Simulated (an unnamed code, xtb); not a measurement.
C4H8BFS: which of two isomers lies lower

We compare X, `C=C(C)B(F)SC`, a singlet, with Y, `FB[C@@H]1CCSC1`, a singlet. Both are isolated molecules in the gas phase, relaxed with r2SCAN-D4/def2-SVP; each stands in its lowest conformer found.

X (Å):

```xyz
15

C     0.5980    1.3822    0.8624
C     0.0741    0.3731    0.1359
C    -1.3471   -0.0890    0.3122
C     1.8392   -2.0803   -2.9439
B     0.9963   -0.3171   -0.9134
F     2.2657    0.0818   -1.0790
S     0.3761   -1.6716   -1.9316
H     0.0123    1.9174    1.6208
H     1.6351    1.7033    0.7190
H    -1.8766    0.4891    1.0852
H    -1.3848   -1.1556    0.5920
H    -1.9117   -0.0018   -0.6318
H     1.5560   -2.9140   -3.5995
H     2.6784   -2.3861   -2.3050
H     2.1392   -1.2193   -3.5563
```

Y (Å):

```yaml
atoms:
  - { symbol: C, position_ang: [-0.5446, 0.4622, -0.7436] }
  - { symbol: C, position_ang: [-1.9388, -0.0027, -0.3106] }
  - { symbol: C, position_ang: [-1.8608, -0.2823, 1.1881] }
  - { symbol: C, position_ang: [-0.1187, 1.5465, 0.2607] }
  - { symbol: B, position_ang: [-0.3800, 0.9240, -2.2322] }
  - { symbol: F, position_ang: [-1.3583, 0.7083, -3.1052] }
  - { symbol: S, position_ang: [-0.7859, 1.0328, 1.9011] }
  - { symbol: H, position_ang: [0.6158, 1.4742, -2.6521] }
  - { symbol: H, position_ang: [0.1624, -0.3882, -0.6203] }
  - { symbol: H, position_ang: [-2.2726, -0.8930, -0.8690] }
  - { symbol: H, position_ang: [-2.6731, 0.7989, -0.5048] }
  - { symbol: H, position_ang: [-2.8443, -0.2470, 1.6812] }
  - { symbol: H, position_ang: [-1.4102, -1.2689, 1.3875] }
  - { symbol: H, position_ang: [0.9747, 1.6535, 0.3246] }
  - { symbol: H, position_ang: [-0.5420, 2.5321, 0.0002] }
```

Q: Which of the two would you expect CCSD(T)/def2-SVP + ΔMP2/def2-TZVPP electronic energies to favour?

A: Structure X; the calculation gives E(Y) − E(X) = +60.6 kJ/mol.

The same difference at several levels:

```
                             level            geometry  E(Y) − E(X) (kJ/mol)  departure from the last row (kJ/mol)  job, with rough time for the two
                          GFN2-xTB            GFN2-xTB                   −41.7                                −102.4                      optimisation
                         HF/STO-3G            GFN2-xTB                   −56.8                                −117.4              single point, 0.38 s
      r2SCAN-D4/def2-SVP//GFN2-xTB            GFN2-xTB                   +69.1                                  +8.4                 single point, 4 s
                r2SCAN-D4/def2-SVP  r2SCAN-D4/def2-SVP                   +68.4                                  +7.7                optimisation, 78 s
                       HF/def2-SVP  r2SCAN-D4/def2-SVP                   +75.1                                 +14.5           part of the CCSD(T) run
                      MP2/def2-SVP  r2SCAN-D4/def2-SVP                   +56.7                                  −3.9           part of the CCSD(T) run
                  CCSD(T)/def2-SVP  r2SCAN-D4/def2-SVP                   +65.0                                  +4.3                      single point
CCSD(T)/def2-SVP + ΔMP2/def2-TZVPP  r2SCAN-D4/def2-SVP                   +60.6                                                      single point, 76 s
```

As drawn, Y has 2 C–C, 1 C–S, 1 B–H in place of 1 C=C, 1 B–S, 1 C–H. Structure X has no ring, Y a 5-membered ring.

GFN2-xTB, HF/STO-3G put the two in the other order. The largest departure from CCSD(T)/def2-SVP + ΔMP2/def2-TZVPP is that of HF/STO-3G, 117.4 kJ/mol. The last row adds to CCSD(T) the change of the MP2 difference between the two basis sets, here −4.3 kJ/mol.

With thermal terms from frequencies at re-optimised GFN2-xTB minima (ideal gas, soft modes damped towards free rotors, one conformer each, 298.15 K, 1 atm): on the last row, ΔE + ΔZPE = +66.4, ΔH = +61.2, ΔG = +72.9 kJ/mol.

The correlated steps freeze 11 core orbitals. Mirror images aren't counted in ΔG. Codes used: unnamed code, xtb 6.7.1; the last row on 4 threads of Arm Neoverse V1 on a shared host.

Wall time of the runs with 15 atoms in the input: unnamed code (10 runs), 0.18 to 45 s each. They ran on 4 threads of Arm Neoverse V1. Each time covers all that its run computed. The machines were shared, and the unnamed code was a development build.
